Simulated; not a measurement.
O4+, configuration [He] 2s2. Method: scalar-relativistic Kohn-Sham, PBE, spin-polarised, spherical densities, point nucleus; computed with a radial shooting solver on a logarithmic mesh with Libxc functionals.

Local quantities along the radius. ELF = 1/(1 + alpha^2) is the electron localisation function; alpha = (tau - tau_W)/tau_unif compares the Pauli kinetic energy density with that of the uniform gas (summed over spins); s = |grad rho|/(2 (3 pi^2)^(1/3) rho^(4/3)) is the reduced gradient; -r V(r) is the screened charge that the Kohn-Sham potential of spin up presents (atomic units). tau is taken from the large components.

r (bohr)    ELF       alpha       s  -r V(r)
0.01249   1.000   8.972e-06  0.4099    7.883
0.01525   1.000  0.00001390  0.4148    7.849
0.01863   1.000  0.00002183  0.4212    7.808
0.02275   1.000  0.00003486  0.4296    7.758
0.02757   1.000  0.00005561  0.4399    7.699
0.03367   1.000  0.00009249  0.4536    7.625
0.04113   1.000   0.0001580  0.4710    7.536
0.04983   1.000   0.0002724  0.4924    7.434
0.06086   1.000   0.0004991  0.5211    7.310
0.07434   1.000   0.0009593  0.5586    7.167
0.09007   1.000    0.001897  0.6060    7.011
0.11      1.000    0.004137  0.6721    6.831
0.1344    1.000    0.009851  0.7630    6.636
0.1641    0.999     0.02613  0.8907    6.429
0.1989    0.994     0.07542   1.064    6.220
0.2429    0.935      0.2629   1.313    5.995
0.2967    0.487       1.027   1.599    5.774
0.3595    0.080       3.391   1.649    5.584
0.4391    0.034       5.371  0.9931    5.292
0.5363    0.157       2.321  0.3684    5.156
0.6498    0.787      0.5203  0.3899    5.092
0.7936    0.991     0.09352  0.6525    4.967
0.9694    1.000     0.01645   1.015    4.797
1.184     1.000    0.002759   1.546    4.615
1.435     1.000   0.0004462   2.401    4.490
1.752     1.000  0.00005553   4.123    4.432
2.14      1.000   5.361e-06   8.014    4.341
2.593     1.000   4.205e-07   17.54    4.210
3.167     1.000   1.985e-08   47.67    4.098

On this mesh the ELF has minima near r = 0.44 bohr, which separate the shells.

Self-consistent cycle (total energy in hartree, residual of the potential): 1: -68.216838, 3e+00; 2: -68.293028, 2e+00; 3: -68.357907, 3e-02; 4: -68.357942, 7e-03; 5: -68.357943, 5e-04; 6: -68.357943, 2e-05; 7: -68.357943, 4e-06; 8: -68.357943, 1e-07; 9: -68.357943, 7e-08; 10: -68.357943, 4e-08; 11: -68.357943, 2e-08; 12: -68.357943, 4e-10.

Run time: the calculation behind this needed 0.07 s (wall time) on one thread (processor not recorded).
